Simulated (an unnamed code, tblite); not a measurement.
Cost and result up the ladder for the cluster Ge2C2⁺ (4 atoms). Charge 1, multiplicity 2. Geometry: r2SCAN-D4/def2-SVP.

Cartesian coordinates in Å:
```
Ge -0.481 2.323 0.839
Ge 0.489 -2.324 -0.832
C 0.118 -0.582 -0.211
C -0.125 0.583 0.205
```

The unnamed code on 4 threads of Arm Neoverse V1 on a shared host; xTB runs through tblite. Times are rough, summed over both states, and most runs start from the orbitals of an earlier one. ωB97M-V/def2-TZVP serves as the yardstick here, not as an exact answer. Differences are given only for rows in sets of like size (and for xTB, whose basis is part of the method), since another set adds its own error. The other state is a quartet at its own geometry.

The xTB rows come from tblite. LC-ωPBE has ω = 0.4 bohr⁻¹. B3LYP takes the VWN-RPA correlation. Correlated methods freeze 20 core orbitals; core or outer-core shells of Ge are correlated, in sets that lack core-valence functions. The rows differ in basis, and correlated rows in double-zeta sets carry the largest basis error. HOMO above LUMO, or a gap near zero within one spin, warns that the state may not be the lowest or that an electron is smeared out. The structure comes from a short search, and lower isomers may exist.

Run but left out: HF/STO-3G, MP2/def2-SVP, MP2/def2-TZVP (doublet: ⟨S²⟩ 0.97 to 1.14, where a pure state has 0.75); HF/def2-SVP, HF/def2-TZVP (quartet: ⟨S²⟩ 4.09 to 4.11, where a pure state has 3.75).

Correlated methods converge slowly with the basis, most of all in double-zeta sets.

xTB has no spin-polarisation term.

```json
{"level": "GFN1-xTB", "functions": "26", "wall time": "–", "quartet − doublet (eV)": "2.14", "difference from ωB97M-V/def2-TZVP (eV)": "-0.71", "remarks": "–"}
{"level": "GFN2-xTB", "functions": "26", "wall time": "–", "quartet − doublet (eV)": "2.53", "difference from ωB97M-V/def2-TZVP (eV)": "-0.32", "remarks": "–"}
{"level": "PBE-D4/def2-TZVP", "functions": "158", "wall time": "13 s", "quartet − doublet (eV)": "2.26", "difference from ωB97M-V/def2-TZVP (eV)": "-0.59", "remarks": "gap within one spin near zero (doublet)"}
{"level": "BLYP-D4/def2-TZVP", "functions": "158", "wall time": "13 s", "quartet − doublet (eV)": "2.45", "difference from ωB97M-V/def2-TZVP (eV)": "-0.40", "remarks": "gap within one spin near zero (doublet)"}
{"level": "RPA@PBE/def2-TZVP", "functions": "158", "wall time": "24 s", "quartet − doublet (eV)": "2.47", "difference from ωB97M-V/def2-TZVP (eV)": "-0.38", "remarks": "–"}
{"level": "B3LYP-D4/def2-TZVP", "functions": "158", "wall time": "24 s", "quartet − doublet (eV)": "2.72", "difference from ωB97M-V/def2-TZVP (eV)": "-0.14", "remarks": "–"}
{"level": "CCSD(T)/def2-SVP", "functions": "92", "wall time": "35 s", "quartet − doublet (eV)": "2.40", "difference from ωB97M-V/def2-TZVP (eV)": "–", "remarks": "spin-contaminated (⟨S²⟩ 0.97) (doublet), spin-contaminated (⟨S²⟩ 4.09) (quartet)"}
{"level": "r2SCAN-D4/def2-TZVP", "functions": "158", "wall time": "39 s", "quartet − doublet (eV)": "2.26", "difference from ωB97M-V/def2-TZVP (eV)": "-0.59", "remarks": "–"}
{"level": "LC-ωPBE/def2-TZVP", "functions": "158", "wall time": "47 s", "quartet − doublet (eV)": "2.49", "difference from ωB97M-V/def2-TZVP (eV)": "-0.37", "remarks": "–"}
{"level": "ωB97M-V/def2-TZVP", "functions": "158", "wall time": "89 s", "quartet − doublet (eV)": "2.85", "difference from ωB97M-V/def2-TZVP (eV)": "0.00", "remarks": "–"}
```
